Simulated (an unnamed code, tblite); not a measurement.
Cost and result up the ladder for B(CNMe)H3 (C2H6BN) (10 atoms). Charge 0, multiplicity 1. Geometry: r2SCAN-D4/def2-SVP.

```xyz
10

B     0.8606   -1.8115    0.5467
C     0.2244   -0.4732    0.1439
N    -0.2602    0.5466   -0.1627
C    -0.8423    1.7730   -0.5352
H    -1.1349    1.7448   -1.5957
H    -0.1233    2.5926   -0.3855
H    -1.7365    1.9672    0.0762
H     1.1513   -1.7138    1.7325
H     1.8475   -1.9531   -0.1646
H     0.0134   -2.6725    0.3443
```

The unnamed code on 4 threads of Arm Neoverse V1 on a shared host; xTB runs through tblite. Times are rough, summed over both states, and most runs start from the orbitals of an earlier one. PBE0-D4/def2-TZVP serves as the yardstick here, not as an exact answer. The other state is a doublet.

The xTB rows come from tblite. HOMO above LUMO, or a gap near zero within one spin, warns that the state may not be the lowest or that an electron is smeared out.

Raw xTB energies of ions are shifted by several eV.

```tsv
level	functions	vertical IE (eV)	difference from PBE0-D4/def2-TZVP (eV)	remarks
PBE0-D4/def2-TZVP	160	10.37	0.00	–
GFN1-xTB	28	14.68	4.30	–
GFN2-xTB	22	13.25	2.87	–
PBE-D4/def2-TZVP (with forces)	160	10.13	-0.24	gap within one spin near zero (+1 doublet)
r2SCAN-D4/def2-TZVP	160	10.21	-0.16	–
```

Task: Estimate how long each takes.

Result: PBE-D4/def2-TZVP (with forces) 3.2 s; PBE0-D4/def2-TZVP 5.6 s; r2SCAN-D4/def2-TZVP 9.3 s. On shared hardware such times vary by a factor of up to 3.

Wall times with 10 atoms in the input: PBE-D4/def2-TZVP single point in the unnamed code (2 runs), 1.1 to 2.1 s each on 4 threads; PBE0-D4/def2-TZVP single point in the unnamed code (2 runs), 1.1 to 4.6 s each on 4 threads; r2SCAN-D4/def2-TZVP single point in the unnamed code (2 runs), 1.8 to 7.5 s each on 4 threads. They ran on Arm Neoverse V1. The times give a sense of scale, and aren't a controlled comparison. The machines were shared, and the unnamed code was a development build.
